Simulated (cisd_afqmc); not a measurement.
Input (AFQMC/CISD/cc-pV(T+d)Z; cisd_afqmc is a phaseless AFQMC code with CISD trial states that reads the integrals written by the unnamed code): A basis named .json is the Basis Set Exchange file of that set.

Unnamed-code input:
```python
import cisd_afqmc

open("ham.yaml", "w").write("""\
crystal:
  periodic: [false, false, false]
  atoms:
    - {symbol: P, position_ang: [-0.72030420, 0.09395416, -0.69134506]}
    - {symbol: P, position_ang: [0.72030420, -0.09395416, 0.69134506]}
    - {symbol: H, position_ang: [0.97378492, -0.96486457, -1.14570054]}
    - {symbol: H, position_ang: [-1.39798733, -1.08916255, -0.27096490]}
    - {symbol: H, position_ang: [-0.97378492, 0.96486457, 1.14570054]}
    - {symbol: H, position_ang: [1.39798733, 1.08916255, 0.27096490]}
basis:
  gaussian:
    orbitals: cc-pV_T+d_Z.json
magnetization: {spin_polarized: false}
correlation: {method: ccsd, electrons: outside_noble_gas, hamiltonian_folder: ham}
""")
rep = cisd_afqmc.dft("ham.yaml")
e_ccsd = rep["correlation"]["coupled_cluster"]["energy"]["hartree"]
out = cisd_afqmc.run("ham", e_ccsd, trial="CISD", walkers=1000, populations=1, threads=12, dt=0.005, steps=40, early=24, settle=10, least=100,
    cut=5e-5, rank_cut=2e-4, target=0.0004, seconds=1000, seed=4, memory=62639, gpu=True)
```

Output:

```
orbitals 124, occupied [7], factors 636 of 771, rank of the doubles 273 of 819
E(HF) = -683.618741
E(CCSD) on the cut factors = -683.997326, shift to the whole factors -0.000014
Energy of the trial state on the determinant = -683.997267
  tau behind 7.2 of longer steps, mean of the populations' last blocks
   2.0  -684.01974
   4.0  -684.01852
   6.0  -684.01995
   8.0  -684.01959
  10.0  -684.01975
  12.0  -684.01852
  14.0  -684.01912
  16.0  -684.02044
  18.0  -684.01752
  20.0  -684.02130
  22.0  -684.02094
  24.0  -684.02083
blocks 112 (0 outliers left out), error by blocks joined: 1: 0.00020, 2: 0.00026, 4: 0.00031, 8: 0.00037
E(AFQMC/CISD) = -684.01967 +/- 0.00037
```
